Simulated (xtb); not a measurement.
Someone meant to run GFN2-xTB with ALPB(water) (xtb) on H3Sb, charge -1, doublet, at the geometry of the source list (a state made from the parent by changing its charge; the spin is typed, not shown lowest).

xtb was given this input:
```
$ xtb mol.xyz --gfn 2 --chrg -1 --uhf 1 --alpb water --json

# file mol.xyz
4

Sb    0.00359048   -0.00963760    1.40576726
H    -1.65634495   -1.96682695   -0.47791174
H    -0.87872265    2.42225095   -0.44843201
H     2.53147712   -0.44578639   -0.47942352
```

It wrote (shortened):

```
   ID    Z sym.   atoms
    1   51 Sb     1
    2    1 H      2-4

           -------------------------------------------------
          |                Calculation Setup                |
           -------------------------------------------------

molecular fragmentation (1/2 indicates fragments):
1222
# atoms in fragment 1/2:     1     3
 fragment masses (1/2) :      121.76        3.02
CMA distance (Bohr)    :   3.542
constraining FC (au)   :  0.0500

           -------------------------------------------------
          |                 G F N 2 - x T B                 |
           -------------------------------------------------

      * Solvation model:               ALPB
        Solvent                        water
        Parameter file                 internal GFN2-xTB/ALPB
        Dielectric constant                8.0200E+01
        Reference state                gsolv [1 M gas/solution]
        Free energy shift                  1.0808E-03 Eh       6.7819E-01 kcal/mol
        Temperature                        2.9815E+02 K
        Density                            1.0000E+00 kg/L
        Solvent mass                       1.8000E+01 g/mol
        Interaction kernel             P16
        Born radius scaling (c1)           1.4744E+00
        Born radii integrator          GBOBC
        Born offset                        0.0000E+00 a0       0.0000E+00 AA
        H-bond correction              true
        Ion screening                  false
        Surface tension                    1.0000E-05 Eh       1.5569E+01 dyn/cm
        Grid points                               230 per atom

          ...................................................
          :                      SETUP                      :
          :.................................................:
          :  # basis functions                  13          :
          :  # atomic orbitals                  12          :
          :  # shells                            6          :
          :  # electrons                         9          :
          :  max. iterations                   250          :
          :  Hamiltonian                  GFN2-xTB          :
          :  restarted?                      false          :
          :  GBSA solvation                   true          :
          :  PC potential                    false          :
          :  electronic temp.          300.0000000     K    :
          :  accuracy                    1.0000000          :
[...]
         :: total energy              -3.914686023900 Eh    ::
[...]
         9                         -0.1581615              -4.3038
        10                         -0.1505371              -4.0963
        11                         -0.0714570              -1.9444
        12                         -0.0713281              -1.9409
      -------------------------------------------------------------
                  HL-Gap            0.0000685 Eh            0.0019 eV
             Fermi-level           -0.5080176 Eh          -13.8239 eV

     #   Z          covCN         q      C6AA      α(0)
     1  51 Sb       0.000     1.082   410.688    40.744
     2   1 H        0.000    -0.693  1512.056    71.102
     3   1 H        0.000    -0.696  1546.519    71.907
     4   1 H        0.000    -0.693  1507.506    70.995

 Mol. C6AA /au·bohr⁶  :      18834.254038
 Mol. C8AA /au·bohr⁸  :     379865.008742
 Mol. α(0) /au        :        254.747207

Wiberg/Mayer (AO) data.
largest (>0.10) Wiberg bond orders for each atom

 ---------------------------------------------------------------------------
     #   Z sym  total        # sym  WBO       # sym  WBO       # sym  WBO
 ---------------------------------------------------------------------------
     1  51 Sb   1.414 --     4 H    0.473     2 H    0.472     3 H    0.469
     2   1 H    0.475 --     1 Sb   0.472
     3   1 H    0.472 --     1 Sb   0.469
     4   1 H    0.476 --     1 Sb   0.473
 ---------------------------------------------------------------------------

Topologies differ in total number of bonds
Writing topology from bond orders to xtbtopo.mol

molecular dipole:
                 x           y           z       tot (Debye)
 q only:        0.019      -0.047       4.718
   full:        0.018      -0.045       4.698      11.941
molecular quadrupole (traceless):
                xx          xy          yy          xz          yz          zz
 q only:      -15.236       0.031     -15.375       0.124      -0.310      30.612
  q+dip:      -15.255       0.032     -15.397       0.117      -0.296      30.652
   full:      -15.713       0.046     -15.915       0.130      -0.329      31.628

           -------------------------------------------------
          | TOTAL ENERGY               -3.914686023900 Eh   |
          | GRADIENT NORM               0.029720049942 Eh/α |
          | HOMO-LUMO GAP               0.001864792716 eV   |
           -------------------------------------------------

normal termination of xtb
```

### Question
Why isn't this the intended calculation, and what should change?

### Answer
Coordinates in bohr were typed where the program reads ångström. The run ends without an error, but with the wrong result: -3.91469 Eh against -3.88301 Eh for the correct input (-19.88 kcal/mol). Signs: gradient norm 0.030 Eh/bohr in place of 0.122 Eh/bohr. Mend: convert the coordinates to ångström or declare the unit.
```diff
-Sb    0.00359048   -0.00963760    1.40576726
-H    -1.65634495   -1.96682695   -0.47791174
-H    -0.87872265    2.42225095   -0.44843201
-H     2.53147712   -0.44578639   -0.47942352
+Sb     0.00190000    -0.00510000     0.74390000
+H     -0.87650000    -1.04080000    -0.25290000
+H     -0.46500000     1.28180000    -0.23730000
+H      1.33960000    -0.23590000    -0.25370000
```
